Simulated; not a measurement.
Reactions of `C[SiH](Cl)I`.

Isolated molecules relaxed with PBE0-D4/def2-TZVP; ΔE leaves out vibrations. CCSD(T)/CBS adds triple-zeta CCSD(T) − MP2 to the extrapolated MP2 energy (def2 sets, frozen cores). This one scheme is used for every species. Functionals use def2-TZVPP. B3LYP here is the variant with VWN-RPA as its local correlation; programs differ in this. def2 core potentials past Kr. For Ge, I outer-core shells are correlated without core-valence functions, which leaves a few kJ/mol of doubt a bond. Scalar relativity is left out up to krypton. Each species was taken in one conformer, which may not be the lowest.

```csv
reaction,CCSD(T)/CBS(def2) (kJ/mol)
`C[SiH](Cl)I` + CH₃NH₂ → `C[SiH](N)Cl` + `CI`,-15
`C[SiH](Cl)I` + `Cc1ccccc1` → `C[SiH](C)I` + `Clc1ccccc1`,?
`C[SiH](Cl)I` + `CCCl` → `ClC[SiH](Cl)I` + `CC`,25
`C[SiH](Cl)I` + `C[S][GeH2][Cl]` → `Cl[SiH](Cl)I` + `C[S][GeH2][CH3]`,?
`C[SiH](Cl)I` + H₂ → `C[SiH2]Cl` + HI,74
`C[SiH](Cl)I` + `CCSCN` → `NC[SiH](Cl)I` + `CCSC`,30
`C[SiH](Cl)I` + `F[SiH2][SiH2]S` → `F[SiH](Cl)I` + `C[SiH2][SiH2]S`,-4
```

Q: Fill in the missing values. (An estimate is asked.)

A: Computed: `C[SiH](Cl)I` + `Cc1ccccc1` → `C[SiH](C)I` + `Clc1ccccc1`: +115.5 kJ/mol; `C[SiH](Cl)I` + `C[S][GeH2][Cl]` → `Cl[SiH](Cl)I` + `C[S][GeH2][CH3]`: +5.3 kJ/mol.

Largest T1 diagnostic: 0.012, for `F[SiH2][SiH2]S`.

Wall times of runs on species here: PBE0-D4/def2-TZVP vibrational analysis (21 runs), 0.15 s to 3.3 min each. They ran on 2 to 4 threads of various AMD EPYC, Arm Neoverse and Intel Xeon processors (where recorded), plus one NVIDIA H100 GPU for 3 of the runs. Some shared hosts and GPUs; development build.
